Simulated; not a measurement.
Gas-phase reaction R1 → P1 + P2, each structure at its B3LYP-D3(BJ)/def2-TZVP stationary point, reached from a drawn start (curvature not checked).
R1, F3Fe (SMILES [F][Fe]([F])[F]) (charge 0, multiplicity 6):
```xyz
4

Fe     0.000     0.000     0.000
F      1.760    -0.010    -0.010
F     -0.872     1.529    -0.001
F     -0.888    -1.519     0.011
```
P1, F2Fe (SMILES [F][Fe][F]) (charge 0, multiplicity 5):
```xyz
3

Fe     0.0000     0.0000    -0.0001
F      1.7586    -0.0036     0.0080
F     -1.7587     0.0036    -0.0079
```
P2: F atom, charge 0, multiplicity 2.

P less R. No zero-point or thermal terms; open shells are unrestricted; no spin–orbit coupling. The spin states of the d-block species are the ones drawn and need not be the lowest.

Cores are frozen in the correlated methods.

Run with an electronic-structure code (Gaussian orbitals). All values are computed, each at the level named.

| level | reaction energy (kJ/mol) |
|---|---|
| HF/def2-SVP | 199.6 |
| HF/def2-QZVPP | 250.9 |
| revPBE/def2-TZVPP | 351.5 |
| B3LYP/def2-TZVPP | 323.3 |
| PBE0/def2-TZVPP | 322.9 |
| BHLYP/def2-TZVPP | 279.0 |
| B2PLYP/def2-TZVPP | ___ |
| SCS-MP2/def2-SVP | ___ |
| SCS-MP2/def2-QZVPP | ___ |

### Question
What belongs in the gaps?

### Answer

- B2PLYP/def2-TZVPP, reaction energy (kJ/mol): 328.6
- SCS-MP2/def2-SVP, reaction energy (kJ/mol): 298.4
- SCS-MP2/def2-QZVPP, reaction energy (kJ/mol): 316.8

The program is a code for electronic structure.
